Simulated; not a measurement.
**Abstraction of H: C2H8Si2 + SbF2 → C2H7Si2 + SbHF2**

Species: C2H8Si2 `C=C[SiH2][SiH3]`, singlet; SbF2 `[F][Sb][F]`, doublet; C2H7Si2 `C=C[SiH][SiH3]`, doublet; SbHF2 `[F][SbH][F]`, singlet. A radical takes H: the energy is the difference in strength between the Si–H bond broken and the Sb–H bond made.

Shapes, held fixed at every level: PBE0-D4/def2-TZVP. Flexible molecules stand in one conformer, not always the lowest. Programs: an electronic-structure code. The zero-point and thermal change to 298 K, harmonic and unscaled (PBE0-D4/def2-TZVP), is -4.4 kJ/mol.

Problem. Estimate ΔH(298 K) of this reaction.

Solution. B2PLYP/def2-TZVPP gives ΔH(298 K) = +96.6 kJ/mol; the levels span +78.8 to +101.1. The median of the levels is +92.7. No measured value is set beside it here. Spin contamination: C2H7Si2 (⟨S²⟩ up to 0.91). Open shells run unrestricted unless RO is named. For atoms past krypton def2 sets carry core potentials with scalar relativity. Correlated rows may include outer-core shells of Sb, which these sets cover unevenly.

| level | kind | ΔH(298 K) (kJ/mol) |
| --- | --- | --- |
| HF/def2-SVP | Hartree–Fock | +90.9 |
| HF/def2-TZVPP | Hartree–Fock | +94.5 |
| SPW92/def2-TZVPP | LDA | +78.8 |
| PBE-D4/def2-TZVPP | GGA | +81.0 |
| B3LYP-D4/def2-TZVPP | global hybrid | +89.4 |
| BHLYP-D4/def2-TZVPP | global hybrid | +94.5 |
| wB97M-V/def2-TZVPP | range-separated hybrid | +101.1 |
| B2PLYP/def2-TZVPP | double hybrid | +96.6 |

Run times: 36 timed runs behind this (inputs of 3 to 12 atoms) took 0.96 s to 3.8 min of wall time each (median 3.7 s), on 2 to 4 threads of Intel Xeon 6975P-C (where recorded). Among them: PBE-D4/def2-TZVPP single point (4 runs), 1.6 to 2.6 s each; PBE0-D4/def2-TZVP vibrational analysis (4 runs), 14 s to 1.8 min each. The times give a sense of scale, and aren't a controlled comparison. Some hosts were shared, and the program was a development build.
